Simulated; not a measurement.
Task: Fr II, configuration [Rn]. Calculated with a radial shooting solver on a logarithmic mesh with Libxc functionals: Dirac Kohn-Sham, PBE, spin-unpolarised, spherical densities, point nucleus; speed of light set to 274.072 atomic units (2 times the physical value, a model run). Some entries of the table are withheld. Estimate them.

| orbital | occ. | eigenvalue (Ry) | r(max) (bohr) | <1/r> (bohr^-1) |
|---|---|---|---|---|
| 1s1/2 | 2 | -6750.876 | 0.01095 | 91.12 |
| 2s1/2 | 2 | -1172.194 | 0.06028 | 21.80 |
| 2p1/2 | 2 | -1130.902 | 0.04608 | 21.83 |
| 2p3/2 | 4 | -1088.160 | 0.04795 | 20.70 |
| 3s1/2 | 2 | -288.5062 | 0.1649 | 8.416 |
| 3p1/2 | 2 | -268.8381 | 0.1544 | 8.367 |
| 3p3/2 | 4 | -259.2731 | 0.1581 | 8.069 |
| 3d3/2 | 4 | -223.6332 | 0.1232 | 8.003 |
| 3d5/2 | 6 | -221.1555 | 0.1243 | 7.918 |
| 4s1/2 | 2 | -69.26788 | 0.3638 | 3.726 |
| 4p1/2 | 2 | -60.43697 | 0.3611 | 3.639 |
| 4p3/2 | 4 | -58.04607 | 0.3684 | 3.534 |
| 4d3/2 | 4 | -42.13463 | 0.3574 | 3.366 |
| 4d5/2 | 6 | -41.57846 | 0.3598 | 3.336 |
| 4f5/2 | 6 | -19.99927 | 0.3108 | 3.060 |
| 4f7/2 | 8 | -19.85221 | 0.3118 | 3.048 |
| 5s1/2 | 2 | -14.02924 | 0.7690 | 1.654 |
| 5p1/2 | 2 | -10.81149 | 0.7989 | 1.555 |
| 5p3/2 | 4 | -10.29919 | 0.8152 | 1.515 |
| 5d3/2 | 4 | -5.01899 | 0.9006 | 1.288 |
| 5d5/2 | 6 | -4.92748 | 0.9067 | 1.277 |
| 6s1/2 | 2 | -2.10806 | 1.735 | (1) |
| 6p1/2 | 2 | -1.32174 | (2) | 0.5693 |
| 6p3/2 | 4 | -1.25505 | (3) | 0.5531 |

Result: 
(1) 6s1/2 <1/r> (bohr^-1): 0.6645
(2) 6p1/2 r(max) (bohr): 1.951
(3) 6p3/2 r(max) (bohr): 2.000

Time and hardware: the run behind this needed 0.2 s (wall time) on one thread (processor not recorded).
